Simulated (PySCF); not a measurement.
## Frontier orbitals and the lowest excitations

Species: trans-Zr(NHMe2)2F4, C4H14F4N2Zr (singlet state).
Cartesian coordinates in Å at the PBE0-D3(BJ)/def2-SVP level; atoms count from 1:
```
atom  x, y, z in Å
Zr1   -0.377   -0.449   -0.028
N2    -0.363   -0.100    2.333
C3    -1.697    0.276    2.793
C4     0.680    0.818    2.779
H5    -0.156   -1.049    2.647
H6    -2.429   -0.482    2.475
H7    -1.972    1.240    2.343
H8    -1.746    0.368    3.892
H9     0.688    0.929    3.877
H10    1.658    0.453    2.440
H11    0.503    1.801    2.321
N12    0.121   -0.168   -2.342
C13    0.670   -1.398   -2.904
C14    0.934    1.009   -2.628
H15   -0.829   -0.032   -2.690
H16   -0.008   -2.239   -2.697
H17    1.639   -1.605   -2.429
H18    0.817   -1.326   -3.996
H19    1.061    1.168   -3.713
H20    0.465    1.895   -2.179
H21    1.922    0.875   -2.165
F22    1.576   -0.486   -0.069
F23   -2.060   -0.768   -0.978
F24   -0.707    1.473    0.144
F25   -0.500   -2.242    0.747
```

Computed, not measured: PySCF, TDDFT CAM-B3LYP/def2-SVPD, vertical, gas phase, core orbitals frozen in the response, def2 core potentials past Kr. Spin–orbit coupling is left out. The geometry optimisation had not met its thresholds, so the values belong to a structure short of the stationary point.

Kohn–Sham orbitals with the atoms that hold most of them (Löwdin shares over 4%, at most four atoms; ? is withheld):

```csv
orbital,ε (eV),atoms
LUMO+2,1.21,"Zr1 49%, F22 6%, C4 5%, F23 4%"
LUMO+1,1.02,"Zr1 44%, H5 5%, H15 5%, H18 4%"
LUMO,?,"Zr1 46%, C3 5%, C13 5%"
HOMO,-9.64,?
HOMO-1,-10.34,?
HOMO-2,-11.49,"F23 40%, F25 39%, F22 8%, F24 8%"
HOMO-3,-11.78,"F22 19%, F24 19%, F23 15%, F25 15%"
```

(1) Which atoms hold the HOMO, and with what shares?

(2) Which atoms hold the HOMO-1, and with what shares?

(3) What is the LUMO energy, and the HOMO–LUMO gap?

## Answers

(1) N12 (bonded to 2 C, Zr and H) 28%; N2 (bonded to 2 C, Zr and H) 25%; C14 (bonded to N and 3 H) 5%; Zr1 (bonded to 4 F and 2 N) 5%. By element: nitrogen 53%, carbon 5% or more, zirconium 5%.

(2) N2 (bonded to 2 C, Zr and H) 22%; N12 (bonded to 2 C, Zr and H) 20%; Zr1 (bonded to 4 F and 2 N) 7%; C4 (bonded to N and 3 H) 5%. By element: nitrogen 42%, zirconium 7%, carbon 5% or more.

(3) ε(LUMO) = 0.71 eV; the gap is 10.35 eV (0.3803 hartree).

The HOMO–LUMO gap is 10.35 eV. Where does the response calculation put the lowest singlet, and from which orbitals?

S1 is at 7.05 eV (f = 0.0086), 3.30 eV below the gap, made of HOMO→LUMO (68%), HOMO→LUMO+2 (22%). Without the coupling terms of the response equations the lowest excitation would equal the gap.

For S1 the Löwdin share of zirconium is 5% in HOMO and 46% in LUMO.

Next come S2 at 7.35 eV (f 0.0042), HOMO→LUMO+3 (63%), HOMO-1→LUMO (11%), HOMO→LUMO+2 (8%); S3 at 7.68 eV (f 0.0032), HOMO-1→LUMO (54%), HOMO→LUMO+1 (18%), HOMO→LUMO+3 (14%); S4 at 7.81 eV (f 0.014), HOMO→LUMO+2 (41%), HOMO-1→LUMO+1 (16%), HOMO→LUMO (15%); S5 at 7.94 eV (f 0.0009), HOMO→LUMO+6 (83%).

Löwdin shares depend on the basis, the more so with diffuse functions.

Hardware: 2 threads of an Intel Xeon 6975P-C, no GPU (shared host). Cost: 2.3 min wall, 4.9 min CPU (with the writing of density and orbital grids), 3.2 GiB resident at most.
